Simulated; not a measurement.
The same redistribution along the group Mg, Zn, Cd.

Program: an electronic-structure code. Geometries: PBE0-D4/def2-TZVP. ΔE: electronic, gas phase. CBS: MP2 limit from def2 TZ/QZ plus the TZ coupled-cluster correction, frozen cores. def2 core potentials past Kr. For Br, Cd, Mg outer-core shells are correlated without core-valence functions, which leaves a few kJ/mol of doubt a bond. Scalar relativity is left out up to krypton. One conformer a species, not always the lowest.

Problem. Order these by ΔE at CCSD(T)/CBS, lowest first. (Best estimate.)
A. `C[O][Mg][F]` + `N[Si]Br` → `[F][Mg][Br]` + `CO[Si]N`
B. `C[O][Cd][F]` + `N[Si]Br` → `[F][Cd][Br]` + `CO[Si]N`
C. `C[O][Zn][F]` + `N[Si]Br` → `[F][Zn][Br]` + `CO[Si]N`

Solution. B (-1.53 eV), C (-1.24 eV), A (-0.89 eV).

Largest T1 diagnostic: 0.018, for `C[O][Cd][F]`.

Wall-clock times of runs on species here: PBE0-D4/def2-TZVP vibrational analysis (7 runs), 14 s to 2.3 min each. They ran on 2 to 4 threads of Arm Neoverse V1 or Arm Neoverse V2 (where recorded). Some shared hosts; development build.
